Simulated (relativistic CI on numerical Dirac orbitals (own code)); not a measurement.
Electric-dipole lines of Db¹⁰¹⁺

Method of calculation: Dirac-Coulomb-Breit CI, KLI orbitals optimised for each configuration, model QED (radiative potential, 1s self-energy scaled to tabulated hydrogen-like ionisation energies), unscaled Slater integrals (own radial code, finite nucleus).

Configuration list (outside the closed core 1s2): 2s2, 2s 2p, 2p2, 2p 3s, 2p 3p, 2s 3s, 2s 3p, 2s 3d, 2s 4s, 2s 4p, 2s 4d, 2s 4f, 3s2, 3s 3p, 3p2. Levels of other configurations are missing.

```csv
λ vac (Å),Lower,Upper,A (s⁻¹),gf,Branching (%)
0.4337,2s 2p 3P°_0 [2],2s 3d 3D_1 [21],5.03e+15,4.26e-01,58.7
0.4343,2s 2p 3P°_1 [3],2s 3d 3D_2 [22],7.69e+15,1.09e+00,85.3
0.4430,2s 2p 3P°_2 [5],2s 4d 3D_3 [39],2.31e+15,4.75e-01,75.3
0.4667,2s 2p 3P°_2 [5],2p 3p 3P_1 [30],3.67e+15,3.59e-01,76.5
0.4667,2s 2p 3P°_2 [5],2p 3p 3D_2 [29],2.08e+15,3.40e-01,45.3
0.4688,2s2 1S_0 [1],2s 3p 3P°_1 [13],2.70e+15,2.67e-01,97.6
0.4697,2s 2p 3P°_1 [3],2p 3p 3D_1 [17],2.78e+15,2.75e-01,65.0
0.5897,2s 2p 3P°_2 [5],2s 3d 3D_3 [25],6.99e+15,2.55e+00,99.9
0.5933,2s 2p 1P°_1 [6],2s 3d 1D_2 [26],6.25e+15,1.65e+00,88.3
1.2748,2s 3p 3P°_1 [13],2s 4d 3D_2 [38],4.81e+14,5.86e-01,12.4
1.4406,2s 2p 3P°_2 [5],2p2 3P_2 [9],4.26e+14,6.63e-01,51.0
1.4476,2s 2p 3P°_0 [2],2p2 3P_1 [7],2.82e+14,2.66e-01,66.2
1.4479,2s2 1S_0 [1],2s 2p 1P°_1 [6],5.55e+14,5.24e-01,98.5
1.4496,2s 3s 3S_1 [11],2p 3s 3P°_2 [27],4.14e+14,6.52e-01,25.2
1.4525,2s 2p 3P°_1 [3],2p2 1D_2 [8],4.12e+14,6.51e-01,100.0
1.4534,2s 3p 3P°_1 [13],2p 3p 3D_2 [29],4.17e+14,6.60e-01,9.1
1.4573,2s 3p 3P°_2 [19],2p 3p 3D_3 [45],4.15e+14,9.24e-01,21.5
1.4664,2s 2p 1P°_1 [6],2p2 3P_2 [9],4.05e+14,6.53e-01,48.4
1.6439,2s 3p 3P°_2 [19],2s 4d 3D_3 [39],7.44e+14,2.11e+00,24.3
1.6447,2s 3p 1P°_1 [20],2s 4d 1D_2 [40],6.69e+14,1.36e+00,21.4
1.6515,2s 3d 3D_1 [21],2s 4f 3F°_2 [42],1.34e+15,2.75e+00,80.5
1.6524,2s 3d 3D_2 [22],2s 4f 3F°_3 [41],1.49e+15,4.26e+00,89.1
1.7515,2s 3d 3D_3 [25],2s 4f 3F°_4 [43],1.49e+15,6.16e+00,95.5
1.7571,2s 3d 1D_2 [26],2s 4f 1F°_3 [44],1.41e+15,4.56e+00,90.6
4.8707,2s 3s 3S_1 [11],2s 3p 3P°_2 [19],6.91e+13,1.23e+00,68.0
4.9244,2p 3s 3P°_1 [16],2p 3p 3D_2 [23],6.52e+13,1.18e+00,5.0
4.9591,2p 3s 3P°_2 [27],2p 3p 3D_3 [45],6.60e+13,1.70e+00,3.4
5.0408,2s 3p 3P°_1 [13],2s 3d 3D_2 [22],4.31e+13,8.21e-01,0.5
11.840,2s 4s 3S_1 [31],2s 4p 3P°_2 [35],1.65e+13,1.73e+00,7.4
12.207,2s 4p 3P°_1 [33],2s 4d 3D_2 [38],1.33e+13,1.49e+00,0.3
```

Terms are leading LS components. Brackets give the number of a level in order of energy, since labels repeat. The list gives strong lines, with weight on those to low levels, without lines whose two gauges differ by over a factor of 2.5, among the lowest 48 of 58 levels, so that lines to higher ones, which can be the strongest, are missing. Levels whose partners in the same complex of configurations lie outside the list can be far off, and so can their lines. Rates are taken at the computed energies, electric ones in the length gauge.

At this charge energies of transitions that change n are usually good to better than 1 %, and those within a shell (Δn = 0) to a few per cent.

LS names give the leading component of a level, which can be under half, so a name can repeat, a term be missing and a line seem to break the LS rules.

Cost: the calculation behind this took 0.93 s of wall time on one thread (processor not recorded).
